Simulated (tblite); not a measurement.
Species: C3H5NSSi.
Atom-mapped SMILES: `[CH2:1]=[N:2][C:3]1=[CH:4][SiH2:5][S:6]1` (hydrogens: H7, H8 on C1; H9 on C4; H10, H11 on Si5)

Cartesian coordinates in Å at the GFN2-xTB level; atoms count from 1:
```
atom  x, y, z in Å
C1     2.4745   -0.1087    0.1598
N2     1.4723    0.6052    0.4402
C3     0.2126    0.2251    0.1369
C4    -0.9255    0.9032    0.3897
Si5   -2.1503   -0.3092   -0.3404
S6    -0.2427   -1.3219   -0.7005
H7     3.4531    0.2567    0.4309
H8     2.4009   -1.0754   -0.3425
H9    -0.9621    1.8597    0.8805
H10   -2.9571   -1.0822    0.5882
H11   -2.7702    0.0502   -1.6043
```

Computed with GFN2-xTB (tblite): harmonic, unscaled wavenumbers at the GFN2-xTB geometry, gas phase. Errors from tens to a few hundred cm⁻¹ against measured bands are possible. Modes of hydrogen on silicon can be 10 to 20 % off. One conformer, not necessarily the lowest.

Harmonic wavenumbers (cm⁻¹): 70.6, 162.0, 199.3, 386.7, 402.9, 413.5, 464.9, 496.6, 505.3, 580.0, 643.6, 683.2, 733.8, 744.1, 814.0, 960.8, 1041.5, 1122.1, 1181.1, 1394.5, 1565.7, 1681.6, 2345.2, 2345.9, 2930.6, 3086.0, 3103.2.

A = 5637, B = 1768, C = 1368 MHz; mass 114.991 u (most abundant isotopes); point group Cs, symmetry number 1.

What is the zero-point energy?

½Σν̃ = 15029 cm⁻¹ = 179.79 kJ/mol.

Entropy at 500 K, 1 bar (ideal gas, RRHO, classical rotation)?

Translation 178.78, rotation 121.75, vibration 121.84: S = 422.4 J/(mol K).

And Cp and H(500 K) − H(0)?

Cp = 160.31 J/(mol K), of which vibrations give 127.06 (their classical limit is 27 R = 224.5); H(500 K) − H(0) = 50.08 kJ/mol without the zero-point energy, 33.45 from vibrations.

What must be added to the electronic energy to get the Gibbs energy at 500 K and 1 bar?

ZPE + [H(500 K) − H(0)] − T·S = 179.79 + 50.08 − 211.18 = 18.69 kJ/mol.

How do the functions run with temperature in this model?

```json
{"T (K)": "150", "S (J/(mol K))": "286.3", "Cp (J/(mol K))": "70.9", "H − H(0) (kJ/mol)": "7.35", "G − H(0) (kJ/mol)": "-35.59", "ln q(vib)": "1.21"}
{"T (K)": "250", "S (J/(mol K))": "330.6", "Cp (J/(mol K))": "104.6", "H − H(0) (kJ/mol)": "16.16", "G − H(0) (kJ/mol)": "-66.48", "ln q(vib)": "2.61"}
{"T (K)": "298.15", "S (J/(mol K))": "350.2", "Cp (J/(mol K))": "118.6", "H − H(0) (kJ/mol)": "21.54", "G − H(0) (kJ/mol)": "-82.87", "ln q(vib)": "3.35"}
{"T (K)": "400", "S (J/(mol K))": "388.6", "Cp (J/(mol K))": "142.5", "H − H(0) (kJ/mol)": "34.90", "G − H(0) (kJ/mol)": "-120.53", "ln q(vib)": "4.99"}
{"T (K)": "600", "S (J/(mol K))": "452.9", "Cp (J/(mol K))": "174.3", "H − H(0) (kJ/mol)": "66.83", "G − H(0) (kJ/mol)": "-204.89", "ln q(vib)": "8.20"}
{"T (K)": "900", "S (J/(mol K))": "529.4", "Cp (J/(mol K))": "202.7", "H − H(0) (kJ/mol)": "123.77", "G − H(0) (kJ/mol)": "-352.73", "ln q(vib)": "12.64"}
```

q(vib) and H(0) count from the zero-point level.

Hindered rotation and anharmonicity are outside this model. Other conformers, if any are populated, would add a mixing term that is left out.

Timing: the GFN2-xTB harmonic vibrations run behind this (11 atoms in its input) took 0.52 s (wall time) on one thread of Arm Neoverse N1. The host was shared with other jobs, which can slow a run.
